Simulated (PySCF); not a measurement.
Al(F)(Me)2(NH3) (C₂H₉AlFN), SMILES N.[CH3][Al]([CH3])[F] (of its parts, which are bonded in the computed structure), neutral, multiplicity 1. Atoms are numbered in the order given.

```xyz
14

Al    -0.1394     0.1567     0.1438
F      0.5268     1.6612    -0.2819
C      0.3792    -0.5130     1.9188
H     -0.1751     0.0104     2.7169
H      1.4508    -0.3581     2.1342
H      0.1673    -1.5886     2.0526
C     -1.9130    -0.2172    -0.6194
H     -2.7016     0.3319    -0.0766
H     -2.1893    -1.2851    -0.5645
H     -1.9934     0.0910    -1.6764
N      1.1020    -0.9276    -1.1027
H      0.9590    -1.9370    -1.0577
H      2.0780    -0.7414    -0.8670
H      0.9643    -0.6373    -2.0720
```
Charge 0, spin multiplicity 1.

The structure is a stationary point at PBE0-D3(BJ)/def2-SVP. The structure was generated by enumeration; whether it is a known compound was not checked.

All values below come from IEF-PCM-B3LYP/def2-SVP in PySCF.

The values are the electrostatic part of the solvation free energy, E(continuum) − E(gas) at the gas-phase geometry, in a cavity of scaled van der Waals radii (PySCF's table); cavitation and dispersion terms are not included. A continuum can't describe solvent molecules that bind to the metal. In vacuum the orbital gap is 6.64 eV. The dipole moment in vacuum is 5.49 D.

Computed values in water (ε = 78.36), methanol (ε = 32.61), dimethylsulfoxide (ε = 46.83):
```csv
solvent,ε,ΔG(elec) (kcal/mol),dipole (D),gap (eV)
water,78.36,-13.3,6.55,7.64
methanol,32.61,-13.0,6.51,7.63
dimethylsulfoxide,46.83,-13.2,6.53,7.63
```
